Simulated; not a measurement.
Reaction (formal exchange of groups at the In–O bond): `C[O][InH][O]C` + `C#N` → `C[O][InH][C]#N` + CH₃OH

Program: an electronic-structure code. Geometries: PBE0-D4/def2-TZVP. ΔE: electronic, gas phase. CCSD(T)/CBS is the MP2 limit (def2-TZVPP, def2-QZVPP) plus CCSD(T) − MP2 in def2-TZVPP, frozen cores. This one scheme is used for every species. Elements past krypton have def2 core potentials. For In outer-core shells are correlated without core-valence functions, which leaves a few kJ/mol of doubt a bond. Each species was taken in one conformer, which may not be the lowest.

`C[O][InH][O]C`:

Z-matrix (Å, degrees):
```
C
O 1 1.408
H 1 1.096 2 109.4
H 1 1.097 2 110.1 3 -118.2
H 1 1.096 2 113.5 3 120.7
In 2 1.966 1 122.1 3 -128.7
O 6 1.981 2 106.9 1 1.2
H 6 1.691 2 127.1 1 -179.3
C 7 1.400 6 124.6 2 179.8
H 9 1.100 7 114.1 6 -1.9
H 9 1.097 7 110.2 6 -122.5
H 9 1.097 7 110.3 6 118.9
```

`C#N`:

Z-matrix (Å, degrees):
```
C
N 1 1.146
H 1 1.069 2 180.0
```

`C[O][InH][C]#N`:

Cartesian coordinates in Å:
```
C 0.649 1.347 0.333
O 0.638 0.162 1.090
In -0.246 -1.493 0.517
C -1.149 -1.176 -1.379
N -1.638 -1.000 -2.409
H 0.108 1.268 -0.619
H 0.193 2.158 0.911
H 1.683 1.633 0.108
H -0.240 -2.899 1.447
```

CH₃OH:

Cartesian coordinates in Å:
```
C -0.232 0.269 -0.024
O 0.408 -0.844 0.557
H -1.001 0.598 0.676
H -0.720 0.021 -0.975
H 0.457 1.107 -0.191
H 1.089 -1.152 -0.043
```

```
         species  HF/CBS(def2) energy (Eh)
 `C[O][InH][O]C`                -418.84325
           `C#N`                 -92.91686
`C[O][InH][C]#N`                -396.67010
           CH₃OH                -115.10180
```

(1) Work out ΔE.

Largest T1 diagnostic among the species: 0.017.

Results:

(1) ΔE = (-396.67010) + (-115.10180) − (-418.84325) − (-92.91686) = -0.01179 Eh = -0.32 eV. CCSD(T)/CBS gives -0.17 eV.

Leaving LDA and LC-ωPBE aside and taking each functional with its dispersion term where it has one, the values, not all of them listed here, spread over 0.18 eV, from PBE-QIDH to BLYP-D4. In def2-TZVPP, CCSD(T) changes the Hartree–Fock value by +0.09 eV (the triples alone add +0.02 eV) and MP2 changes it by +0.11 eV. From PBE to PBE0 (25 % exact exchange), in def2-TZVPP and without D4, ΔE moves by −0.08 eV.

Wall times of runs on species here (3 to 12 atoms): BLYP-D4/def2-TZVPP single point (4 runs), 0.3 to 2.8 s each on 2 to 4 threads; PBE0-D4/def2-TZVPP single point (4 runs), 0.3 to 3.5 s each on 2 to 4 threads; PBE0-D4/def2-TZVP relaxation (4 runs), 1.3 s to 2.6 min each on 2 to 4 threads; MP2/def2-QZVPP single point (2 runs), 13 to 32 s each on 4 threads; CCSD(T)/def2-TZVPP single point (4 runs), 0.6 s to 6.9 min each on 2 to 4 threads; PBE0-D4/def2-TZVP vibrational analysis (4 runs), 3.6 s to 3.9 min each on 2 to 4 threads. They ran on Arm Neoverse V1 or Arm Neoverse V2 (where recorded). Some hosts were shared with other jobs. The program was a development build.
